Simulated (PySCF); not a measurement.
## How methods differ on the ionisation energy of Po⁷¹⁺

Po⁷¹⁺ [Ne] 3s2 3p1 (2P) → Po⁷²⁺ [Ne] 3s2 (1S), as a difference of total energies. Calculation: PySCF 2.14, in an even-tempered Gaussian basis (19 s from 22 bohr⁻², ratio 2.2; 14 p from 29 bohr⁻², ratio 2.2; 5 d from 110 bohr⁻², ratio 2.4; 4 f from 160 bohr⁻², ratio 2.4; 4 g from 250 bohr⁻², ratio 2.4); scalar relativity by spin-free X2C-1e. Correlated levels: outer shells: 1s2 frozen; virtual orbitals above 40 to 60 times the deepest correlated orbital energy dropped. The calculations carry no spin-orbit coupling.

| method | ionisation energy (eV) |
| --- | --- |
| UHF | 8756.6 |
| LDA | 8757.8 |
| PBE | 8760.2 |
| PBE0 | 8759.6 |
| r2SCAN | 8759.6 |
| BHandHLYP | 8759.9 |
| revPBE | 8760.1 |
| MP2 (outer shells) | 8757.4 |
| SCS-MP2 (outer shells) | 8757.3 |

A first-order spin-orbit estimate (lowest level to lowest level, LS coupling) adds 403.7 eV.

Breit and QED terms and the two-electron picture change are absent.

First order in ζ underestimates the shift of j = l − 1/2 levels at high Z.

For comparison: 9220 ± 60 eV (theoretical estimate listed by NIST; NIST Atomic Spectra Database, ionization energies).
